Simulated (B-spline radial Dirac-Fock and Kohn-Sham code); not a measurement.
## Binding energies of Pa⁵⁸⁺

System: the Pa⁵⁸⁺ ion, configuration [Ar] 3d10 4s2 4p3; nuclear rms radius 5.6995 fm (A = 231).

Input of the calculation (task.json; shells as n, l, electrons):

```json
{"items": [{
  "Z": 91,
  "q": 58,
  "cfg": [[1, 0, 2], [2, 0, 2], [2, 1, 6], [3, 0, 2], [3, 1, 6], [3, 2, 10], [4, 0, 2], [4, 1, 3]],
  "A": 231,
  "rrms": 5.6995,
  "do": ["binding"]
}]}
```

Launch: `python xray_run.py task.json out`

Level of theory: multi-electron Dirac-Fock with separately optimised hole states, Breit and Lamb-shift corrections added in first order; a B-spline atomic structure program. Electron correlation is not included. Energies are counted from the vacuum level. Subshells whose hole state is unreliable or did not converge are left out.

All terms are in eV, carry their sign (relaxation lowers the binding energy) and add up to the binding energy; ⟨r⟩ is the mean radius of the orbital in the initial state.

```csv
subshell,−ε (Koopmans),relaxation,Breit,QED,binding energy,⟨r⟩ (bohr)
K (1s),116822.6,-61.86,-463.08,-246.34,116051.3,0.014
L1 (2s),24643.3,-23.26,-58.40,-40.62,24521.1,0.057
L3 (2p3/2),20216.5,-23.23,-51.86,-5.29,20136.1,0.057
M1 (3s),8631.8,-4.67,-12.97,-9.94,8604.2,0.147
M3 (3p3/2),7404.9,-4.35,-11.09,-1.52,7387.9,0.155
M4 (3d3/2),6875.5,-6.05,-9.73,0.64,6860.3,0.133
M5 (3d5/2),6695.2,-5.49,-6.71,0.19,6683.2,0.138
N1 (4s),4161.9,-0.53,-4.40,-3.33,4153.6,0.293
"N2,3 (4p)",3814.5,-0.52,-4.71,-0.47,3808.8,0.312
```

For the deepest level, K (1s), the Breit terms make up -0.399 % of the binding energy, QED -0.212 % and orbital relaxation -0.053 %.

Spin-orbit splittings: 3d 177.1 eV.

Going to the tabulated ground configuration of the next ion removes an electron from N2,3 (4p), computed at 3808.8 eV. NIST lists 3709 ± 6 eV as the ionisation energy of this species (theoretical), -99.83 eV from the computed value. Where a p, d or f shell is open in either ion the computed value averages over both j values and all terms, while the table refers to the lowest levels; that difference holds spin-orbit splitting (largest in heavy or highly charged ions), term energies where several electrons share open shells, and correlation, and it can reach 10 % or more.
